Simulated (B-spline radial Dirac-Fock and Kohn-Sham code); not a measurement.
## Scattering functions of Th⁷⁷⁺

System: thorium as Th⁷⁷⁺ in the configuration [Ne] 3s2 3p1.

These are calculated numbers from an atomic code on a B-spline grid; the model is Dirac-Fock orbitals of the configuration average with a finite nucleus. f₀ is the Fourier transform of the spherical electron density, S the Waller-Hartree incoherent function, and s = sin θ/λ. The electron scattering factor follows from the Mott-Bethe formula f_e = 0.023934 Å⁻¹·(Z − f₀)/s².

```csv
s (Å⁻¹),f₀,S,f_e (Å)
0,13.000,0.000,–
0.05,12.998,0.003,737.185
0.1,12.993,0.011,184.309
0.15,12.984,0.024,81.925
0.2,12.971,0.042,46.090
0.25,12.955,0.066,29.504
0.3,12.935,0.094,20.494
0.35,12.912,0.128,15.061
0.4,12.885,0.166,11.535
0.45,12.855,0.209,9.118
0.5,12.821,0.257,7.389
0.6,12.744,0.366,5.136
0.7,12.654,0.491,3.778
0.8,12.552,0.631,2.896
0.9,12.438,0.785,2.292
1,12.314,0.950,1.859
1.1,12.179,1.125,1.539
1.2,12.036,1.307,1.296
1.4,11.724,1.690,0.956
1.6,11.386,2.085,0.735
1.8,11.029,2.481,0.583
2,10.660,2.868,0.475
2.5,9.722,3.764,0.307
3,8.823,4.536,0.216
3.5,8.009,5.200,0.160
4,7.295,5.793,0.124
5,6.129,6.854,0.080
6,5.196,7.791,0.056
```

f₀ starts at the number of electrons, 13, and has fallen to half at s ≈ 4.68 Å⁻¹. The sum of ⟨r²⟩ over the electrons is 0.09857 bohr². For an ion f_e diverges as s goes to zero, because of the net charge.
